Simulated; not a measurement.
Reactions of `O=COCCO`.

Gas-phase electronic energies from the program, PBE0-D4/def2-TZVP geometries. CBS: MP2 limit from def2 TZ/QZ plus the TZ coupled-cluster correction, frozen cores. This one scheme is used for every species. DFT in def2-TZVPP. Triplets are unrestricted, without spin–orbit coupling. Elements past krypton have def2 core potentials. For Sn outer-core shells are correlated without core-valence functions, which leaves a few kJ/mol of doubt a bond. One conformer a species, not always the lowest.

```json
{"reaction": "`O=COCCO` + H₂O → `O=COCO` + CH₃OH", "r2SCAN-D4 (eV)": "0.30", "HF/CBS(def2) (eV)": "0.25", "PBE-D4 (eV)": "0.30", "CCSD(T)/CBS(def2) (eV)": "0.40"}
{"reaction": "`O=COCCO` + `[NH2][SnH2][OH]` → `O=C[NH][SnH2][OH]` + `OCCO`", "r2SCAN-D4 (eV)": "-0.36", "HF/CBS(def2) (eV)": "-0.24", "PBE-D4 (eV)": "-0.37", "CCSD(T)/CBS(def2) (eV)": "-0.35"}
{"reaction": "`O=COCCO` → `[CH2]` (triplet) + `O=COCO`", "r2SCAN-D4 (eV)": "4.01", "HF/CBS(def2) (eV)": "2.80", "PBE-D4 (eV)": "4.32", "CCSD(T)/CBS(def2) (eV)": "4.28"}
{"reaction": "`O=COCCO` → `COC(O)C=O`", "r2SCAN-D4 (eV)": "0.74", "HF/CBS(def2) (eV)": "0.68", "PBE-D4 (eV)": "0.72", "CCSD(T)/CBS(def2) (eV)": "0.67"}
{"reaction": "`O=COCCO` + CH₃OH → `COCCOC=O` + H₂O", "r2SCAN-D4 (eV)": "-0.12", "HF/CBS(def2) (eV)": "0.02", "PBE-D4 (eV)": "-0.13", "CCSD(T)/CBS(def2) (eV)": "-0.15"}
{"reaction": "`O=COCCO` + H₂ → `CCO` + `O=CO`", "r2SCAN-D4 (eV)": "-0.89", "HF/CBS(def2) (eV)": "-1.06", "PBE-D4 (eV)": "-0.91", "CCSD(T)/CBS(def2) (eV)": "-0.92"}
{"reaction": "`O=COCCO` + `C#C` → `C#CC=O` + `OCCO`", "r2SCAN-D4 (eV)": "0.61", "HF/CBS(def2) (eV)": "0.69", "PBE-D4 (eV)": "0.53", "CCSD(T)/CBS(def2) (eV)": "0.59"}
{"reaction": "`O=COCCO` → `O=CCOCO`", "r2SCAN-D4 (eV)": "0.80", "HF/CBS(def2) (eV)": "0.73", "PBE-D4 (eV)": "0.77", "CCSD(T)/CBS(def2) (eV)": "0.74"}
{"reaction": "`O=COCCO` → `O=C(O)CCO`", "r2SCAN-D4 (eV)": "-0.60", "HF/CBS(def2) (eV)": "-0.55", "PBE-D4 (eV)": "-0.59", "CCSD(T)/CBS(def2) (eV)": "-0.61"}
{"reaction": "`O=COCCO` → `COCOC=O`", "r2SCAN-D4 (eV)": "0.28", "HF/CBS(def2) (eV)": "0.25", "PBE-D4 (eV)": "0.29", "CCSD(T)/CBS(def2) (eV)": "0.35"}
```

Largest T1 diagnostic: 0.016, for `O=CO`.

Wall times of runs on species here (2 to 15 atoms): PBE-D4/def2-TZVPP single point (18 runs), 0.1 to 5 s each on 2 to 4 threads, plus one NVIDIA H100 GPU for one of the runs; r2SCAN-D4/def2-TZVPP single point (18 runs), 0.2 to 8.5 s each on 2 to 4 threads, plus one NVIDIA H100 GPU for one of the runs; CCSD(T)/def2-TZVPP single point (18 runs), 0.1 s to 5.6 min each on 2 to 4 threads, plus one NVIDIA H100 GPU for 2 of the runs; PBE0-D4/def2-TZVP vibrational analysis (12 runs), 0.15 s to 4.2 min each on 2 to 4 threads. They ran on various AMD EPYC, Arm Neoverse and Intel Xeon processors (where recorded). Some hosts and some GPUs were shared, and the program was a development build.
